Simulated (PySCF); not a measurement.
The multiplicity was assumed; other spin states weren't computed. The geometry has D4d symmetry (within 0.05 Å) and had no frequency check at the DFT level, so a distortion to lower symmetry isn't ruled out.

# C8H8Ni with the pieces (SMILES) C1=CC=C1, start 2 (charge 0, multiplicity 1)

All values below come from TPSSh-D3(BJ)/def2-TZVP // PBE-D3(BJ)/def2-SVP (PySCF 2.14.0).

```yaml
HOMO: -5.12 eV
dipole_moment: 0.000 e·Å
LUMO: -1.36 eV
HOMO–LUMO gap: 3.77 eV
S1 excitation (TDA): 3.13 eV
S1 oscillator strength: 0.000
vertical ionisation energy (Delta-SCF): 7.23 eV
charge on the central atom (Mulliken): 0.34 e
charge on the central atom (meta-Löwdin): 0.89 e
total_energy: -1818.0663 Ha
cost: roughly 110 core-minutes
```

Bond lengths (Å): Ni1–C2 1.992, Ni1–C3 1.992, Ni1–C4 1.992, Ni1–C5 1.992, Ni1–C10 1.992, Ni1–C11 1.992, Ni1–C12 1.992, Ni1–C13 1.992, C2–C3 1.466, C2–C5 1.466, C2–H6 1.096, C3–C4 1.466, C3–H7 1.096, C4–C5 1.466, C4–H8 1.096, C5–H9 1.096, C10–C11 1.466, C10–C13 1.466, C10–H14 1.096, C11–C12 1.466, C11–H15 1.096, C12–C13 1.466, C12–H16 1.096, C13–H17 1.096. Angles (°): C2–Ni1–C3 43.2, C2–Ni1–C4 62.7, C2–Ni1–C5 43.2, C2–Ni1–C10 122.6, C2–Ni1–C11 157.2, C2–Ni1–C12 156.9, C2–Ni1–C13 122.5, C3–Ni1–C4 43.2, C3–Ni1–C5 62.7, C3–Ni1–C10 122.5, C3–Ni1–C11 122.6, C3–Ni1–C12 157.2, C3–Ni1–C13 156.9, C4–Ni1–C5 43.2, C4–Ni1–C10 156.9, C4–Ni1–C11 122.5, C4–Ni1–C12 122.6, C4–Ni1–C13 157.2, C5–Ni1–C10 157.2, C5–Ni1–C11 156.9, C5–Ni1–C12 122.5, C5–Ni1–C13 122.6, C10–Ni1–C11 43.2, C10–Ni1–C12 62.7, C10–Ni1–C13 43.2, C11–Ni1–C12 43.2, C11–Ni1–C13 62.7, C12–Ni1–C13 43.2, Ni1–C2–C3 68.4, Ni1–C2–C5 68.4, Ni1–C2–H6 125.2, C3–C2–C5 90.0, C3–C2–H6 134.9, C5–C2–H6 134.9, Ni1–C3–C2 68.4, Ni1–C3–C4 68.4, Ni1–C3–H7 125.2, C2–C3–C4 90.0, C2–C3–H7 134.9, C4–C3–H7 134.9, Ni1–C4–C3 68.4, Ni1–C4–C5 68.4, Ni1–C4–H8 125.2, C3–C4–C5 90.0, C3–C4–H8 134.9, C5–C4–H8 134.9, Ni1–C5–C2 68.4, Ni1–C5–C4 68.4, Ni1–C5–H9 125.2, C2–C5–C4 90.0, C2–C5–H9 134.9, C4–C5–H9 134.9, Ni1–C10–C11 68.4, Ni1–C10–C13 68.4, Ni1–C10–H14 125.2, C11–C10–C13 90.0, C11–C10–H14 134.9, C13–C10–H14 134.9, Ni1–C11–C10 68.4, Ni1–C11–C12 68.4, Ni1–C11–H15 125.2, C10–C11–C12 90.0, C10–C11–H15 134.9, C12–C11–H15 134.9, Ni1–C12–C11 68.4, Ni1–C12–C13 68.4, Ni1–C12–H16 125.2, C11–C12–C13 90.0, C11–C12–H16 134.9, C13–C12–H16 134.9, Ni1–C13–C10 68.4, Ni1–C13–C12 68.4, Ni1–C13–H17 125.2, C10–C13–C12 90.0, C10–C13–H17 134.9, C12–C13–H17 134.9.
